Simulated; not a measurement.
Reactions of `OC[SiH](F)CF`.

Gas-phase electronic energies from the program, PBE0-D4/def2-TZVP geometries. CBS: MP2 limit from def2 TZ/QZ plus the TZ coupled-cluster correction, frozen cores. This one scheme is used for every species. DFT in def2-TZVPP. For Br, Ge outer-core shells are correlated without core-valence functions, which leaves a few kJ/mol of doubt a bond. Scalar relativity is left out up to krypton. Each species was taken in one conformer, which may not be the lowest.

```tsv
reaction	CCSD/CBS(def2) (eV)	ωB97M-V (eV)	r2SCAN-D4 (eV)	B2PLYP (eV)
`OC[SiH](F)CF` + `N=CF` → `F/C=N\CF` + `OC[SiH2]F`	0.33	0.33	0.26	0.26
`OC[SiH](F)CF` + `N[SiH2]F` → `FCN[SiH2]F` + `OC[SiH2]F`	0.25	0.25	0.24	0.22
`OC[SiH](F)CF` + `[OH][Al]([OH])[SH]` → `OC[SiH](O)F` + `[OH][Al]([SH])[CH2]F`	0.28	0.25	0.27	0.27
`OC[SiH](F)CF` + `FCCCCl` → `FC[SiH](F)CCl` + `OCCCF`	-0.13	-0.12	-0.10	-0.11
`OC[SiH](F)CF` + `C#CN` → `NC#CCO` + `FC[SiH2]F`	0.11	0.13	0.08	0.06
`OC[SiH](F)CF` + `CCCCl` → `C[SiH](F)CO` + `FCCCCl`	-0.43	-0.43	-0.44	-0.42
`OC[SiH](F)CF` + `CC(O)S` → `FC[SiH](F)S` + `CC(O)CO`	-1.23	-1.20	-1.22	-1.20
`OC[SiH](F)CF` + `[SiH3][GeH3]` → `O[CH2][GeH2][SiH3]` + `FC[SiH2]F`	0.19	0.26	0.27	0.21
`OC[SiH](F)CF` + `C#CNC` → `C#C[SiH](F)CF` + `CNCO`	-0.71	-0.60	-0.57	-0.64
`OC[SiH](F)CF` + `FB(F)Br` → `FC[SiH](F)F` + `OCB(F)Br`	-0.34	-0.28	-0.29	-0.30
```

Task: Give the CCSD(T)/CBS values in the same order. (An estimate is asked.)

Result: Computed: 0.32, 0.25, 0.27, -0.12, 0.12, -0.43, -1.22, 0.20, -0.71, -0.33 eV.

Largest T1 diagnostic: 0.013, for `N=CF`.

Wall times of runs on species here (4 to 13 atoms): PBE0-D4/def2-TZVPP single point (28 runs), 0.6 to 6.5 s each on 2 to 4 threads; CCSD(T)/def2-TZVPP single point (28 runs), 3.3 s to 7.6 min each on 2 to 4 threads, plus one NVIDIA H100 GPU for one of the runs. They ran on various AMD EPYC, Arm Neoverse and Intel Xeon processors (where recorded). Some hosts and some GPUs were shared with other jobs. The program was a development build.
